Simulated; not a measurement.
Basis sets compared for (Cl2In-mu-NHMe)3 (C₃H₁₂Cl₆In₃N₃). Charge 0, multiplicity 1. Geometry PBE-D4/def2-SVP. The program on 2 threads of AMD EPYC 7R13 on a shared host and a share (18 GiB) of an NVIDIA H100 80GB HBM3; times are rough, and most runs start from earlier orbitals.

```
atom    x (Å)    y (Å)    z (Å)
 In1  -1.9914   0.2554  -0.0619
 Cl2  -2.1948  -2.0301  -0.7050
 Cl3  -3.8636   1.7106   0.0383
  N4  -0.5974   1.0755  -1.5678
  C5  -1.0001   0.6612  -2.9388
 In6   1.5354   0.7217  -1.1050
 Cl7   2.6578   0.3296  -3.1599
 Cl8   1.9949   2.5933   0.2961
  N9   1.7860  -1.0886   0.1269
 C10   1.5680  -2.3485  -0.6358
In11   0.7642  -1.0092   2.0962
Cl12  -0.0144  -3.1861   2.6201
Cl13   2.2817   0.0571   3.5722
 N14  -1.0459   0.2651   1.9310
 C15  -0.8959   1.6314   2.5030
 H16  -0.6752   2.1026  -1.4912
 H17  -1.9855   1.0955  -3.2087
 H18  -1.0934  -0.4424  -2.9754
 H19  -0.2473   0.9704  -3.6930
 H20   2.7800  -1.0392   0.4068
 H21   1.8206  -3.2339  -0.0186
 H22   2.1792  -2.3589  -1.5617
 H23   0.4992  -2.4320  -0.9131
 H24  -1.7231  -0.2626   2.5072
 H25  -0.1565   2.2018   1.9079
 H26  -0.5190   1.5866   3.5447
 H27  -1.8634   2.1738   2.4855
```

In the def2 sets In takes a core potential; there is no spin–orbit coupling. Single mean-field runs in def2-TZVP are fitted with def2-universal-jkfit.

Binding counts from free atoms (In doublet, Cl doublet, N quartet, C triplet, H doublet) in the same basis, without a counterpoise term.

```
           level  functions  energy (Eh)  HOMO (eV)  LUMO (eV)  binding per atom (eV)  wall time
 PBE-D4/def2-SVP        330   -3615.3004      -7.09      -3.31                   3.57      4.6 s
PBE0-D4/def2-SVP        330   -3615.5681      -8.55      -2.50                   3.51        6 s
```

(1) Estimate the rows for PBE-D4/def2-TZVP, PBE0-D4/def2-TZVP (with forces).

## Answers

(1) 
| level | functions | energy (Eh) | HOMO (eV) | LUMO (eV) | binding per atom (eV) | wall time |
| --- | --- | --- | --- | --- | --- | --- |
| PBE-D4/def2-TZVP | 630 | -3616.5945 | -7.32 | -3.53 | 3.54 | 5.5 s |
| PBE0-D4/def2-TZVP (with forces) | 630 | -3616.8419 | -8.73 | -2.70 | 3.48 | 9.5 s |
